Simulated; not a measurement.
Values are calculated unless marked as measured or tabulated.
Cr, configuration [Ar] 3d5 4s1 (the NIST ground configuration). Code: a radial shooting solver on a logarithmic mesh with Libxc functionals. Model: scalar-relativistic Kohn-Sham, PBE, spin-unpolarised, spherical densities, finite nucleus; Fermi nuclear charge, rms radius 3.6452 fm.

Normalised radial functions P(r) = r R(r), r in bohr:

r,2p,3s,4s
0.002086,0.0021,0.0540,0.0130
0.002783,0.0036,0.0705,0.0170
0.003711,0.0062,0.0915,0.0221
0.00495,0.0106,0.1179,0.0284
0.006602,0.0182,0.1501,0.0362
0.008805,0.0312,0.1885,0.0455
0.01184,0.0537,0.2332,0.0562
0.01579,0.0904,0.2788,0.0672
0.02106,0.1500,0.3201,0.0772
0.02809,0.2443,0.3463,0.0834
0.03746,0.3878,0.3408,0.0820
0.04997,0.5952,0.2830,0.0679
0.06664,0.8741,0.1530,0.0364
0.08889,1.2121,-0.0549,-0.0140
0.1186,1.5613,-0.3130,-0.0762
0.1581,1.8300,-0.5420,-0.1306
0.2126,1.8980,-0.6134,-0.1451
0.2835,1.6801,-0.4009,-0.0887
0.3782,1.2201,0.0990,0.0372
0.5044,0.6889,0.7070,0.1800
0.6727,0.2833,1.1197,0.2466
0.8973,0.0773,1.1230,0.1628
1.197,0.0125,0.7911,-0.0592
1.596,0.0010,0.3942,-0.3243
2.129,0.0000,0.1340,-0.5215
2.839,0.0000,0.0288,-0.5820
3.787,0.0000,0.0035,-0.4971
5.092,0.0000,0.0002,-0.3200
6.791,0.0000,0.0000,-0.1548
9.058,0.0000,0.0000,-0.0516
12.08,0.0000,0.0000,-0.0107
16.11,0.0000,0.0000,-0.0012

2p: eigenvalue -560.70 eV, 0 radial nodes, <r> = 0.260 bohr, 90 % of the charge inside 0.426 bohr. 3s: eigenvalue -73.991 eV, 2 radial nodes at r = 0.0831, 0.360 bohr, <r> = 0.902 bohr, 90 % of the charge inside 1.35 bohr. 4s: eigenvalue -4.007 eV, 3 radial nodes at r = 0.0828, 0.351, 1.12 bohr, <r> = 3.44 bohr, 90 % of the charge inside 5.29 bohr.

The calculation behind this needed 0.14 s of wall time on one thread of Arm Neoverse N1. The host was shared with other jobs.
